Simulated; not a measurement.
C4H12AsCu⁺, that is Cu(AsMe3)Me with one electron fewer, relaxed as a doublet with UKS PBE-D4/def2-SVP, starting from the PBE-D4/def2-SVP geometry of the neutral singlet. Force threshold 0.02 eV/Å.

Start:

```csv
atom,x (Å),y (Å),z (Å)
Cu1,-0.478,-1.155,-1.377
As2,0.115,0.279,0.333
C3,1.639,1.482,0.023
C4,-1.235,1.571,0.946
C5,0.641,-0.521,2.050
H6,1.826,2.118,0.911
H7,1.422,2.121,-0.854
H8,2.538,0.876,-0.198
H9,-1.534,2.213,0.094
H10,-2.127,1.021,1.301
H11,-0.835,2.201,1.764
H12,-0.198,-1.131,2.436
H13,1.512,-1.185,1.887
H14,0.902,0.263,2.787
C15,-0.969,-2.348,-2.799
H16,-1.926,-2.872,-2.581
H17,-0.194,-3.129,-2.963
H18,-1.101,-1.805,-3.761
```

| step | energy (eV) | largest force component (eV/Å) | SCF passes |
| --- | --- | --- | --- |
| 1 | -109780.4300 | 2.041 | 24 |
| 2 | -109780.6150 | 0.978 | 25 |
| 3 | -109780.6716 | 0.534 | 22 |
| 4 | -109780.6793 | 0.240 | 22 |
| 5 | -109780.6816 | 0.048 | 22 |
| 6 | -109780.6818 | 0.009 | 16 |

Force components are those of the run's own axes.

End:

```xyz
18

Cu   -0.4765   -1.1512   -1.3724
As    0.1349    0.3275    0.3904
C     1.6559    1.4748   -0.0205
C    -1.2744    1.5651    0.9203
C     0.6389   -0.5684    2.0463
H     1.8662    2.1236    0.8522
H     1.4203    2.1013   -0.9015
H     2.5421    0.8503   -0.2417
H    -1.5608    2.1930    0.0555
H    -2.1571    0.9952    1.2673
H    -0.9012    2.2091    1.7406
H    -0.2104   -1.1756    2.4126
H     1.5078   -1.2280    1.8612
H     0.9053    0.1944    2.8040
C    -0.9775   -2.3679   -2.8227
H    -1.9312   -2.7944   -2.4535
H    -0.1191   -3.0679   -2.8505
H    -1.0633   -1.6809   -3.6877
```

By distances, no bond broke or formed. The bond that changes most is Cu1–As2, from 2.31 to 2.38 Å (atoms count from 1).

No frequencies were taken in this run, so the end may be a saddle point.

Hardware: 4 threads of Arm Neoverse V1 on a shared host. Wall time 22 s.
